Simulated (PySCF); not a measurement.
H5PSi, charge +2, singlet, geometry from GFN2-xTB of the parent state (a state made from the parent by changing its charge); PySCF with PBE/6-31G.

Here is a job for PySCF.
```python
from pyscf import gto, scf, dft

mol = gto.Mole()
mol.atom = '''
    Si   -1.058468    0.091799    0.221558
    P     1.099533   -0.072406   -0.339917
    H    -1.783741   -0.885060   -0.589350
    H    -1.478363    1.454937   -0.099984
    H    -1.306348   -0.172699    1.640990
    H     1.320502   -1.267441    0.319932
    H     1.573497    0.671163    0.725354
'''
mol.basis = '6-31g'
mol.charge = 2
mol.spin = 0
mol.verbose = 4
mol.build()

mf = dft.RKS(mol)
mf.xc = 'pbe'
mf.kernel()
```

Q: Write the output that PySCF gives for this input, abridged.

A: 
```
PySCF version 2.14.0

[INPUT] verbose = 4
[INPUT] num. atoms = 7
[INPUT] num. electrons = 32
[INPUT] charge = 2
[INPUT] spin (= nelec alpha-beta = 2S) = 0
[INPUT] symmetry False subgroup None
[INPUT] Mole.unit = angstrom
[INPUT] Symbol           X                Y                Z      unit          X                Y                Z       unit  Magmom
[...]
nuclear repulsion = 91.4629965879161
number of shells = 24
number of NR pGTOs = 112
number of NR cGTOs = 36
basis = 6-31g
ecp = {}

******** <class 'pyscf.dft.rks.RKS'> ********
method = RKS
initial guess = minao
damping factor = 0
level_shift factor = 0
DIIS = <class 'pyscf.scf.diis.CDIIS'>
diis_start_cycle = 1
diis_space = 8
diis_damp = 0
SCF conv_tol = 1e-09
SCF conv_tol_grad = None
SCF max_cycles = 50
direct_scf = True
direct_scf_tol = 1e-13
XC library pyscf.dft.libxc version 7.1.2
    S. Lehtola, C. Steigemann, M. J. T. Oliveira, and M. A. L. Marques,  SoftwareX 7, 1–5 (2018)
XC functionals = pbe
    J. P. Perdew, K. Burke, and M. Ernzerhof,  Phys. Rev. Lett. 77, 3865 (1996)
    J. P. Perdew, K. Burke, and M. Ernzerhof,  Phys. Rev. Lett. 78, 1396 (1997)
    J. P. Perdew, K. Burke, and M. Ernzerhof,  Phys. Rev. Lett. 77, 3865 (1996)
    J. P. Perdew, K. Burke, and M. Ernzerhof,  Phys. Rev. Lett. 78, 1396 (1997)
radial grids:
    Treutler-Ahlrichs [JCP 102, 346 (1995); DOI:10.1063/1.469408] (M4) radial grids

becke partition: Becke, JCP 88, 2547 (1988); DOI:10.1063/1.454033
pruning grids: <function nwchem_prune>
grids dens level: 3
symmetrized grids: False
atomic radii adjust function: <function treutler_atomic_radii_adjust>
small_rho_cutoff = 0
Set gradient conv threshold to 3.16228e-05
Initial guess from minao.
tot grids = 87400
init E= -633.345590345074
[...]
cycle= 1 E= -632.295741390412  delta_E= 1.05  |g|= 0.434  |ddm|= 2.28
[...]
cycle= 2 E= -631.559348958658  delta_E= 0.736  |g|= 1.05  |ddm|= 2.58
[...]
cycle= 3 E= -632.379305178467  delta_E= -0.82  |g|= 0.235  |ddm|=  2.4
[...]
cycle= 4 E= -631.963814940028  delta_E= 0.415  |g|= 0.603  |ddm|=    2
[...]
cycle= 5 E= -632.374637845623  delta_E= -0.411  |g|= 0.208  |ddm|= 1.98
[...]
cycle= 6 E= -632.38841526532  delta_E= -0.0138  |g|= 0.164  |ddm|= 0.14
[...]
cycle= 7 E= -632.368430707973  delta_E= 0.02  |g|= 0.221  |ddm|= 0.255
[...]
cycle= 8 E= -631.950583919211  delta_E= 0.418  |g|= 0.62  |ddm|= 1.99
[...]
cycle= 9 E= -631.949526701792  delta_E= 0.00106  |g|= 0.62  |ddm|= 0.00505
[...]
[...]
[...]
cycle= 21 E= -631.98097974579  delta_E= -0.0111  |g|= 0.584  |ddm|= 0.124
[...]
cycle= 22 E= -631.954651240178  delta_E= 0.0263  |g|= 0.605  |ddm|= 0.121
[...]
cycle= 23 E= -631.971173531911  delta_E= -0.0165  |g|= 0.59  |ddm|= 0.0577
[...]
cycle= 24 E= -632.174823211766  delta_E= -0.204  |g|= 0.584  |ddm|= 1.72
[...]
cycle= 25 E= -632.3864391581  delta_E= -0.212  |g|= 0.167  |ddm|= 1.33
[...]
cycle= 26 E= -631.974708352517  delta_E= 0.412  |g|= 0.594  |ddm|= 1.97
[...]
cycle= 27 E= -631.964711165445  delta_E= 0.01  |g|= 0.603  |ddm|= 0.0351
[...]
cycle= 28 E= -631.966269128685  delta_E= -0.00156  |g|= 0.601  |ddm|= 0.01
[...]
cycle= 29 E= -631.964857419896  delta_E= 0.00141  |g|= 0.603  |ddm|= 0.0357
[...]
cycle= 30 E= -631.968980067804  delta_E= -0.00412  |g|= 0.599  |ddm|= 0.0423
[...]
cycle= 31 E= -631.970389976926  delta_E= -0.00141  |g|= 0.599  |ddm|= 0.0151
[...]
cycle= 32 E= -631.970354839883  delta_E= 3.51e-05  |g|= 0.598  |ddm|= 0.0183
[...]
cycle= 33 E= -632.240861466673  delta_E= -0.271  |g|= 0.512  |ddm|= 1.73
[...]
cycle= 34 E= -632.08640359739  delta_E= 0.154  |g|= 0.695  |ddm|= 1.95
[...]
cycle= 35 E= -632.309925593407  delta_E= -0.224  |g|= 0.367  |ddm|= 0.82
[...]
cycle= 36 E= -631.971207826867  delta_E= 0.339  |g|= 0.599  |ddm|= 2.04
[...]
cycle= 37 E= -631.974967410497  delta_E= -0.00376  |g|= 0.596  |ddm|= 0.0177
[...]
cycle= 38 E= -631.968576662237  delta_E= 0.00639  |g|= 0.601  |ddm|= 0.0371
[...]
cycle= 39 E= -631.966822016047  delta_E= 0.00175  |g|= 0.601  |ddm|= 0.016
[...]
cycle= 40 E= -631.968931455652  delta_E= -0.00211  |g|= 0.602  |ddm|= 0.022
[...]
cycle= 41 E= -631.956614858187  delta_E= 0.0123  |g|= 0.609  |ddm|= 0.0436
[...]
cycle= 42 E= -632.149979582617  delta_E= -0.193  |g|= 0.607  |ddm|=  1.7
[...]
cycle= 43 E= -632.364617257816  delta_E= -0.215  |g|= 0.232  |ddm|= 1.56
[...]
cycle= 44 E= -632.011988434957  delta_E= 0.353  |g|= 0.608  |ddm|= 1.93
[...]
cycle= 45 E= -631.974539954869  delta_E= 0.0374  |g|= 0.607  |ddm|= 0.189
[...]
cycle= 46 E= -631.957175950116  delta_E= 0.0174  |g|= 0.61  |ddm|= 0.18
[...]
cycle= 47 E= -631.951887993612  delta_E= 0.00529  |g|= 0.613  |ddm|= 0.0262
[...]
cycle= 48 E= -631.950270306844  delta_E= 0.00162  |g|= 0.613  |ddm|= 0.0284
[...]
cycle= 49 E= -631.950007446597  delta_E= 0.000263  |g|= 0.613  |ddm|= 0.0489
[...]
cycle= 50 E= -631.959158289738  delta_E= -0.00915  |g|= 0.607  |ddm|= 0.196
SCF not converged.
SCF energy = -631.959158289738
```

Convergence was not reached.
